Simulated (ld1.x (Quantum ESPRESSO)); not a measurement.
# LDA (PZ) PAW dataset for Pt (Z = 78), scalar-relativistic all-electron reference.

platinum (Pt), PAW, made with ld1.x (Quantum ESPRESSO) 7.5 (LDA (PZ), scalar-relativistic). Core [Xe] 4f14, reference 5d8.5 6s0 6p0 (charge +1.5). Waves: 6s (bound, empty): rcut 2.15, rcutus 2.40 bohr; 6s channel at 0.15 Ry: rcut 2.15, rcutus 2.40 bohr; 6p (bound, empty): rc 1.45 bohr; 6p channel at 2.7 Ry: rc 1.45 bohr; 5d (bound): rcut 1.85, rcutus 2.15 bohr; 5d channel at 2.35 Ry: rcut 1.85, rcutus 2.15 bohr. Local part: all-electron potential smoothed inside 1.10 bohr (lloc = -1). Core correction: Bessel-smoothed model core, default radius (core density twice the valence density). Augmentation charge: PSQ, inside the norm-conserving radii.

Question: Does this generation succeed?

Answer: No. ld1.x (Quantum ESPRESSO) 7.5 stopped with "invmat: error in DGETRF": a PAW channel has rcut = rcutus, so it is not pseudised and its block of the matrix B = ⟨φ|χ⟩ is zero.

The run behind this lasted 0.14 s of wall time on one thread (processor not recorded).
